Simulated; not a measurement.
Results of a calculation; reference values are marked as such.
Species: Ds33+. Configuration: [Xe] 4f14 5d(3/2: 4, 5/2: 5). Code: a radial shooting solver on a logarithmic mesh with Libxc functionals. Model: Dirac Kohn-Sham, BLYP, spin-unpolarised, spherical densities, finite nucleus; Fermi nuclear charge, rms radius 6.05 fm (estimated from 0.836 A^(1/3) + 0.57 fm).

Normalised radial functions P(r) = r R(r) (large component), r in bohr:

```
   r/bohr * 4f7/2, o 5p3/2 (the largest magnitude, 2.09, reaches the edge; | marks zero, & curves that meet)
 0.001921                             &
 0.002842                             *o
 0.004207                             *o
 0.006275                             * o
 0.009287                             *  o
  0.01374                             *    o
  0.02034                             *      o
   0.0301                             |*     o
  0.04455                             | &
  0.06593                       o     |    *
  0.09836                    o        |           *
   0.1456                             | o                   *
   0.2154                             |             o            *
   0.3188                             o                    *
   0.4718        o                    |        *
   0.6983              o              | *
    1.033                          o  *
    1.542                             &
```

4f7/2: eigenvalue -1854.5 eV, 0 radial nodes, <r> = 0.259 bohr, 90 % of the charge inside 0.392 bohr. 5p3/2: eigenvalue -1298.3 eV, 3 radial nodes at r = 0.0499, 0.139, 0.318 bohr, <r> = 0.529 bohr, 90 % of the charge inside 0.741 bohr.

Timing: the calculation behind this needed 0.4 s on one thread (processor not recorded).
